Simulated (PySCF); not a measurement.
Species: C₅H₁₅NSi₂.
Atom-mapped SMILES: `[CH3:1][N:2]([CH3:3])[Si@H:4]1[CH2:5][CH2:6][CH2:7][SiH2:8]1` (hydrogens: H9, H10, H11 on C1; H12, H13, H14 on C3; H15 on Si4; H16, H17 on C5; H18, H19 on C6; H20, H21 on C7; H22, H23 on Si8)

The same species was optimised twice, with GFN2-xTB and with PBE0-D3(BJ)/def2-SVP (PySCF), and the same property calculations (PySCF, gas phase) were run on both structures.

```
      coordinate  GFN2-xTB  PBE0-D3(BJ)/def2-SVP  change
     Si4–Si8 (Å)     2.304                 2.343  +0.039
      N2–Si4 (Å)     1.725                 1.745  +0.020
       C5–C6 (Å)     1.528                 1.537  +0.009
      Si4–C5 (Å)     1.910                 1.903  -0.007
       C6–C7 (Å)     1.530                 1.537  +0.007
      C7–Si8 (Å)     1.913                 1.910  -0.003
       N2–C3 (Å)     1.439                 1.441  +0.002
       C1–N2 (Å)     1.442                 1.442   0.000
   N2–Si4–C5 (°)     109.5                 111.6    +2.1
    C1–N2–C3 (°)     112.1                 113.7    +1.6
   C1–N2–Si4 (°)     121.3                 119.9    -1.4
   C3–N2–Si4 (°)     119.8                 121.0    +1.2
   Si4–C5–C6 (°)     107.5                 108.5    +1.0
  N2–Si4–Si8 (°)     113.3                 114.0    +0.7
  C5–Si4–Si8 (°)      94.1                  93.5    -0.6
    C5–C6–C7 (°)     111.7                 112.1    +0.4
C1–N2–Si4–C5 (°)        48                    50      +2
```

Rotational constants: A = 2307, B = 987.3, C = 770.0 MHz (GFN2-xTB) against A = 2279, B = 968.3, C = 755.9 MHz (PBE0-D3(BJ)/def2-SVP). Point groups within 0.08 Å: C1 and C1.

On the GFN2-xTB structure: HOMO (eV) -6.23 [PBE0/pcSseg-1]; LUMO (eV) 0.09 [PBE0/pcSseg-1]; dipole (D) 1.06 [PBE0/pcSseg-1]; GIAO shielding of C1/C3 (mean) (ppm) 143.7 [PBE0/pcSseg-1]; GIAO shielding of N2 (ppm) 251.3 [PBE0/pcSseg-1]; GIAO shielding of Si4 (ppm) 357.5 [PBE0/pcSseg-1]; GIAO shielding of C5 (ppm) 166.4 [PBE0/pcSseg-1]; GIAO shielding of C6 (ppm) 160.5 [PBE0/pcSseg-1]; GIAO shielding of C7 (ppm) 173.4 [PBE0/pcSseg-1]; GIAO shielding of Si8 (ppm) 429.3 [PBE0/pcSseg-1].

Problem. What do these properties become on the PBE0-D3(BJ)/def2-SVP structure?

Solution. 
| property | level | on GFN2-xTB | on PBE0-D3(BJ)/def2-SVP | change |
| --- | --- | --- | --- | --- |
| HOMO (eV) | PBE0/pcSseg-1 | -6.23 | -6.20 | +0.03 |
| LUMO (eV) | PBE0/pcSseg-1 | 0.09 | 0.25 | +0.16 |
| dipole (D) | PBE0/pcSseg-1 | 1.06 | 1.03 | -0.03 |
| energy, GFN2-xTB geometry as zero (kcal/mol) | PBE0/pcSseg-1 | 0.0 | -2.2 | -2.2 |
| GIAO shielding of C1/C3 (mean) (ppm) | PBE0/pcSseg-1 | 143.7 | 142.7 | -1.0 |
| GIAO shielding of N2 (ppm) | PBE0/pcSseg-1 | 251.3 | 250.1 | -1.2 |
| GIAO shielding of Si4 (ppm) | PBE0/pcSseg-1 | 357.5 | 356.0 | -1.5 |
| GIAO shielding of C5 (ppm) | PBE0/pcSseg-1 | 166.4 | 166.5 | +0.1 |
| GIAO shielding of C6 (ppm) | PBE0/pcSseg-1 | 160.5 | 159.2 | -1.3 |
| GIAO shielding of C7 (ppm) | PBE0/pcSseg-1 | 173.4 | 173.2 | -0.2 |
| GIAO shielding of Si8 (ppm) | PBE0/pcSseg-1 | 429.3 | 422.7 | -6.6 |

The heavy atoms differ by 0.049 Å rms after alignment. Among bonds between heavy atoms Si4–Si8 changes most (+0.039 Å). Changes are differences of the printed values. Neither structure is proved a minimum here.

Wall time of the runs with 23 atoms in the input: PBE0/pcSseg-1 NMR shielding (2 runs), 47 s to 1.7 min each; PBE0-D3(BJ)/def2-SVP geometry optimisation, 2.2 min. They ran on one thread of Arm Neoverse N1 or Arm Neoverse V1. This isn't a like-for-like benchmark. The hosts were shared with other jobs.
